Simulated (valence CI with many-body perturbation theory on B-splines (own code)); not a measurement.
## Lv XIV: magnetic and hyperfine properties of the levels

Computed by configuration interaction combined with many-body perturbation theory (CI+MBPT): three valence electrons over a frozen Dirac-Fock core [Rn] 5f14, radial functions for each j: 9 s, 9 p, 10 d, 8 f, 5 g, 3 h, 1 i, with the one-electron correlation potential Σ1 (screened to all orders), the two-electron term Σ2, the three-electron term Σ3, Breit, model QED; selected single and double excitations, second order for the rest (own B-spline code, finite nucleus).

No measured levels were compared; by estimate terms of the open shell hold to 2 to 4 % of their energy, and close levels can change places. Core correlation moves these levels by up to 14000 cm⁻¹, and in measured spectra 5 to 20 % of such shifts remained as error; rates that hang on mixing are uncertain with them. The list stops below the first excitations out of the core. The start configuration was taken from a lighter ion of the sequence.

A/g_I is the dipole constant over the nuclear g factor μ/I (μ in nuclear magnetons, uniformly magnetised nucleus), B/Q the quadrupole constant per barn. Both hold the static response of the core; the bare values leave it out. Large factors of s and p1/2 electrons are usually good to 5 to 10 %; those of open d and f shells near neutrality can be off by tens of per cent, and small factors of p3/2, d and f electrons come from cancelling terms and can be off by a factor of two or in sign, in half-filled shells by more. B is blank for J = 1/2, where it vanishes, and for nearly pure S terms. Energies count from the lowest level.

Levels are named by their leading jj configuration (3d3/2^4 stands for four electrons in 3d with j = 3/2), which in mixed levels can hold well under half, so a name can repeat and another be missing. Letters in brackets count levels of one name in rising energy.

```tsv
Level	E (cm⁻¹)	g	A/g_I (MHz)	A/g_I bare	B/Q (MHz/b)	B/Q bare
(6d3/2^3) J=3/2	0	0.708	7270	7710	-6490	-5900
(6d3/2^2 6d5/2) J=5/2 [a]	53033	1.058	1950	4270	-3630	-3520
(6d3/2^2 6d5/2) J=3/2	59357	1.193	-921	3100	-698	-615
(6d3/2^2 6d5/2) J=7/2	64634	1.054	1730	4600	2200	1330
(6d3/2^2 6d5/2) J=1/2	64981	1.817	-9210	-3690		
(6d3/2^2 6d5/2) J=9/2	65500	1.047	1770	4910	6270	4540
(6d3/2^2 6d5/2) J=5/2 [b]	89979	1.275	-1940	2610	10200	8280
(6d3/2 6d5/2^2) J=7/2 [a]	116660	1.117	1090	3260	-1230	-1160
(6d3/2 6d5/2^2) J=9/2	122020	1.142	456	3510	1500	718
(6d3/2 6d5/2^2) J=3/2 [a]	126470	1.135	-238	3600	-6090	-5190
(6d3/2 6d5/2^2) J=1/2	128360	1.518	-3360	-1010		
(6d3/2 6d5/2^2) J=5/2 [a]	131830	1.275	-966	935	7580	6610
(6d3/2 6d5/2^2) J=11/2	133000	1.090	1290	4060	13100	11300
(6d3/2 6d5/2^2) J=5/2 [b]	140330	1.104	1830	5280	-2430	-2130
(6d3/2 6d5/2^2) J=7/2 [b]	141760	1.097	939	4090	2930	2740
(6d3/2 6d5/2^2) J=3/2 [b]	162240	0.921	3400	6720	8020	6960
(6d5/2^3) J=9/2	185120	1.163	575	2910	893	903
(6d5/2^3) J=3/2	198770	1.105	873	2630	717	886
(6d5/2^3) J=5/2	211040	1.171	524	3060	728	836
(6d3/2^2 7s) J=3/2	242720	0.495	-117000	-106000	66.1	122
(6d3/2^2 7s) J=5/2	249770	1.041	121000	114000	76.9	56.7
(6d3/2^2 7s) J=1/2	271030	2.237	589000	550000		
(6d3/2 6d5/2 7s) J=7/2 [a]	303690	1.222	81300	77700	2360	1470
(6d3/2 6d5/2 7s) J=5/2 [a]	308670	1.113	-18800	-14800	620	-147
(6d3/2 6d5/2 7s) J=3/2 [a]	315230	1.572	100000	94700	5060	4020
(6d3/2 6d5/2 7s) J=5/2 [b]	319580	1.186	62900	60600	-2230	-2170
(6d3/2 6d5/2 7s) J=9/2	320000	1.199	70300	67900	13400	11200
(6d3/2 6d5/2 7s) J=3/2 [b]	327060	1.080	-19400	-16000	-4610	-4240
(6d3/2 6d5/2 7s) J=7/2 [b]	327380	0.957	-59200	-51800	13100	11500
(6d3/2 6d5/2 7s) J=1/2	332430	1.168	-180000	-167000		
(6d5/2^2 7s) J=9/2	372280	1.245	70600	66900	7680	6600
(6d5/2^2 7s) J=5/2	382410	1.343	125000	117000	-4160	-3420
```

Run time: the calculation behind this took 2.3 min (wall time) on one thread of Arm Neoverse V1. The host was shared with other jobs.
